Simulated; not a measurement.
MCl porphine with several metals: gap (eV) at several levels, gas phase, relaxed structures. Core potentials for Rh in the def2 sets, no spin–orbit coupling. HOMO and LUMO are taken over both spins. Singlets are spin-restricted. Names give formal oxidation states. The structures are stationary points that may keep the symmetry of their start. Remarks come from the PBE and PBE0 runs and from stability tests at other levels; not every state was tested.

```csv
species,state,geometry,PBE-D4/def2-SVP,PBE-D4/def2-TZVP,r2SCAN-D4/def2-TZVP,PBE0-D4/def2-SVP,PBE0-D4/def2-TZVP,remarks
ScCl porphine (C20H12ClN4Sc),singlet,PBE-D4/def2-SVP,2.02,2.02,2.17,3.21,3.21,restricted SCF unstable in HF
RhCl porphine (C20H12ClN4Rh),singlet,r2SCAN-D4/def2-SVP,1.39,1.38,1.67,3.13,3.06,restricted SCF unstable in HF
```

(1) Estimate the rows for CrCl porphine (C20H12ClCrN4) (quartet, PBE-D4/def2-SVP geometry).

(1) 
```
                     species    state         geometry  PBE-D4/def2-SVP  PBE-D4/def2-TZVP  r2SCAN-D4/def2-TZVP  PBE0-D4/def2-SVP  PBE0-D4/def2-TZVP
CrCl porphine (C20H12ClCrN4)  quartet  PBE-D4/def2-SVP             1.47              1.47                 2.05              3.15               3.11
```

Over the 3 species that have every level, the mean is 1.62 at PBE-D4/def2-SVP, 1.62 at PBE-D4/def2-TZVP, 1.96 at r2SCAN-D4/def2-TZVP, 3.16 at PBE0-D4/def2-SVP, 3.13 at PBE0-D4/def2-TZVP. Orbital gaps grow with the share of exact exchange and aren't one observable across functionals.

Timing: 35 timed runs behind this (inputs of 38 atoms) took 3.1 to 48 s of wall time each (median 14 s), on one NVIDIA H100 GPU, with 2 threads of AMD EPYC 7R13. For example: PBE-D4/def2-SVP single point (3 runs), 3.1 to 7.5 s each; r2SCAN-D4/def2-SVP relaxation, 48 s. The times give a sense of scale, and aren't a controlled comparison. The hosts and some GPUs were shared, and the program was a development build.
